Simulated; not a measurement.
Pa4+, 87 electrons, occupied as [Rn] 5f1.

Method: scalar-relativistic Kohn-Sham, LDA (Slater exchange, Perdew-Wang correlation), spin-unpolarised, spherical densities, finite nucleus; Fermi nuclear charge, rms radius 5.6995 fm; computed with a radial shooting solver on a logarithmic mesh with Libxc functionals.

Energy parts (hartree):
total: -27174.4888
kinetic: 31767.0835
electron-nucleus: -68514.5391
Hartree: 10020.7221
exchange-correlation: -447.7553

Orbitals (lengths in bohr, moments of r in powers of bohr):
| orbital | occ. | eigenvalue (hartree) | <r> | <r^2> |
|---|---|---|---|---|
| 1s | 2 | -4146.901 | 0.01389 | 0.0002705 |
| 2s | 2 | -773.4216 | 0.05831 | 0.004046 |
| 2p | 6 | -645.9041 | 0.05414 | 0.003593 |
| 3s | 2 | -195.5822 | 0.1504 | 0.02591 |
| 3p | 6 | -160.0636 | 0.1543 | 0.02765 |
| 3d | 10 | -128.5600 | 0.1403 | 0.02300 |
| 4s | 2 | -50.47970 | 0.3262 | 0.1200 |
| 4p | 6 | -38.86163 | 0.3509 | 0.1397 |
| 4d | 10 | -26.94933 | 0.3644 | 0.1528 |
| 4f | 14 | -14.24943 | 0.3622 | 0.1538 |
| 5s | 2 | -12.22144 | 0.6814 | 0.5189 |
| 5p | 6 | -8.63673 | 0.7667 | 0.6596 |
| 5d | 10 | -4.81241 | 0.9027 | 0.9249 |
| 5f | 1 | -1.40556 | 1.384 | 2.276 |
| 6s | 2 | -3.00002 | 1.476 | 2.426 |
| 6p | 6 | -2.09113 | 1.766 | 3.478 |

The highest occupied level is 5f at -38.247 eV. Summed over all electrons, <r^2> = 47.48 bohr^2, which gives a Langevin (diamagnetic) susceptibility term of -37.6 x 10^-6 cm^3/mol. For comparison, the ionisation energy in NIST's Atomic Spectra Database is 44.3 eV (theoretical). In exact Kohn-Sham theory the highest level is minus the ionisation energy, but local and semilocal functionals leave it too shallow, through self-interaction and a potential that decays too fast; potentials with the right tail come closer.

Beside tabulated values, note that spin-unpolarised runs miss the spin-polarisation part of the exchange energy of open shells, and scalar-relativistic runs lack spin-orbit coupling.

Cost: the run behind this needed 0.13 s of wall time on one thread (processor not recorded).
